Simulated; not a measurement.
Problem. All-electron atom: the uranium ion U85+ in [He] 2s2 2p3. All-electron calculation, scalar-relativistic Kohn-Sham, BLYP, spin-polarised, spherical densities, finite nucleus; open shells are filled with parallel spins first (spin-orbit coupling, left out, can overturn this in heavy ions); Fermi nuclear charge, rms radius 5.8571 fm. Program: a radial shooting solver on a logarithmic mesh with Libxc functionals. Some entries of the table are withheld. Estimate them.

| orbital | occ. | eigenvalue (eV) | <1/r> (bohr^-1) | <r^2> (bohr^2) |
|---|---|---|---|---|
| 1s up | 1 | -126344.4 | 122.7 | (1) |
| 1s down | 1 | -126275.0 | 122.8 | (2) |
| 2s up | 1 | -31060.42 | 29.73 | 0.003714 |
| 2s down | 1 | -30936.14 | 29.66 | 0.003726 |
| 2p up | 3 | -27510.28 | (3) | (4) |
| 2p down | 0 | -27370.56 | (5) | (6) |

Solution. 
(1) 1s up <r^2> (bohr^2): 0.0002609
(2) 1s down <r^2> (bohr^2): 0.0002606
(3) 2p up <1/r> (bohr^-1): 24.85
(4) 2p up <r^2> (bohr^2): 0.003247
(5) 2p down <1/r> (bohr^-1): 24.81
(6) 2p down <r^2> (bohr^2): 0.003263

Run time: the run behind this took 0.08 s of wall time on one thread (processor not recorded).
